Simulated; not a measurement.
The numbers below are computed, except where a source is named.
U6+, 86 electrons, occupied as [Rn]. Level of theory: scalar-relativistic Kohn-Sham, PBE, spin-unpolarised, spherical densities, point nucleus (a radial shooting solver on a logarithmic mesh with Libxc functionals).

Normalised radial functions P(r) = r R(r), r in bohr:

| r | 5s | 6s |
|---|---|---|
| 0.002688 | 0.2522 | 0.1210 |
| 0.003613 | 0.2782 | 0.1335 |
| 0.004819 | 0.2912 | 0.1397 |
| 0.006428 | 0.2822 | 0.1353 |
| 0.008573 | 0.2385 | 0.1144 |
| 0.01153 | 0.1447 | 0.0692 |
| 0.01537 | 0.0001 | -0.0002 |
| 0.0205 | -0.1835 | -0.0884 |
| 0.02735 | -0.3588 | -0.1723 |
| 0.03677 | -0.4375 | -0.2096 |
| 0.04904 | -0.3109 | -0.1478 |
| 0.06541 | 0.0466 | 0.0249 |
| 0.08724 | 0.4730 | 0.2286 |
| 0.1173 | 0.5978 | 0.2825 |
| 0.1564 | 0.1284 | 0.0479 |
| 0.2086 | -0.6318 | -0.3135 |
| 0.2783 | -0.8365 | -0.3710 |
| 0.3741 | 0.0109 | 0.0930 |
| 0.499 | 1.1391 | 0.5662 |
| 0.6656 | 1.4864 | 0.3796 |
| 0.8877 | 0.9706 | -0.4046 |
| 1.193 | 0.3390 | -1.0039 |
| 1.592 | 0.0642 | -0.9060 |
| 2.123 | 0.0057 | -0.4462 |
| 2.832 | 0.0002 | -0.1188 |
| 3.807 | 0.0000 | -0.0141 |
| 5.078 | 0.0000 | -0.0007 |

5s: eigenvalue -385.81 eV, 4 radial nodes at r = 0.0154, 0.0634, 0.164, 0.373 bohr, <r> = 0.665 bohr, 90 % of the charge inside 0.937 bohr. 6s: eigenvalue -114.59 eV, 5 radial nodes at r = 0.0154, 0.0632, 0.162, 0.358, 0.774 bohr, <r> = 1.39 bohr, 90 % of the charge inside 1.95 bohr.

Time and hardware: the calculation behind this needed 0.18 s of wall time on one thread (processor not recorded).
